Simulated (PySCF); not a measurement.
**`InChI=1S/C4H9FO2Si/c1-8(6,7)4-2-3(4)5/h3-4,6-7H,2H2,1H3/t3-,4-/m0/s1`**

Geometry:
```csv
atom,x (Å),y (Å),z (Å)
C1,2.115,0.339,1.046
Si2,0.835,-0.151,-0.270
O3,1.343,0.249,-1.775
O4,0.594,-1.757,-0.328
C5,-0.852,0.584,0.138
C6,-2.110,0.008,-0.469
C7,-1.806,-0.209,0.969
F8,-2.564,0.459,1.893
H9,2.245,1.415,1.107
H10,1.819,-0.008,2.031
H11,3.087,-0.094,0.825
H12,1.511,1.155,-2.013
H13,1.139,-2.293,-0.898
H14,-0.891,1.650,0.324
H15,-2.020,-0.836,-1.133
H16,-2.913,0.688,-0.711
H17,-1.538,-1.186,1.347
```

Computed, not measured: PySCF, TDDFT wB97X-D/def2-SVPD circular dichroism and optical rotation, one conformer, gas phase. Geometry: GFN2-xTB.

The molecule is flexible and this is one conformer; a measurement averages over conformers.

Problem. What are the CIP labels of the stereocentres?

Solution. C5 S, C7 S.

Problem. List the lowest 12 singlet excitations with oscillator and rotatory strengths.

Solution. Rotatory strengths R in 10⁻⁴⁰ esu² cm², velocity form and length form (origin at the centre of mass); f in length form.
```csv
state,E (eV),λ (nm),f,R (velocity),R (length),main
1,7.43,167,0.053,-30.7,-29.5,HOMO→LUMO 0.77
2,7.90,157,0.006,+9.6,+9.1,HOMO→LUMO+1 0.67
3,8.19,151,0.004,+7.9,+8.1,"HOMO→LUMO+4 0.44, HOMO→LUMO+2 0.14"
4,8.26,150,0.027,+45.8,+44.6,HOMO−1→LUMO 0.61
5,8.42,147,0.019,+6.3,+4.6,"HOMO→LUMO+2 0.61, HOMO→LUMO+4 0.09"
6,8.52,146,0.014,-17.1,-15.4,"HOMO−2→LUMO 0.33, HOMO−3→LUMO 0.14"
7,8.61,144,0.027,-56.3,-54.7,"HOMO−3→LUMO 0.28, HOMO−1→LUMO+1 0.14"
8,8.78,141,0.025,+14.8,+14.4,"HOMO−1→LUMO+1 0.32, HOMO−1→LUMO+4 0.18"
9,8.85,140,0.020,+3.6,+3.7,"HOMO−1→LUMO+3 0.22, HOMO→LUMO+3 0.12"
10,8.92,139,0.0008,+2.5,+1.9,"HOMO→LUMO+3 0.23, HOMO−1→LUMO+1 0.16"
11,9.06,137,0.091,+7.1,+7.6,"HOMO−1→LUMO+2 0.50, HOMO−1→LUMO+4 0.14"
12,9.17,135,0.015,+11.5,+10.0,"HOMO−3→LUMO+1 0.22, HOMO−4→LUMO 0.18"
```

Among the states computed, the strongest CD band (largest |R|) is state 7. The largest dissymmetry factor in size, g = 4R/(D+G), with D and G the electric and magnetic dipole strengths, is +0.043 for state 10 (velocity form, f = 0.0008), among bands with |R| over 0.5. The mirror image has the same energies and oscillator strengths and all R with the opposite sign.

Time and hardware: the PySCF run behind this (17 atoms in its input) took 2.9 min of wall time on one thread of Arm Neoverse V1, with a peak memory of 1.1 GiB. The host was shared, so the time is rough.
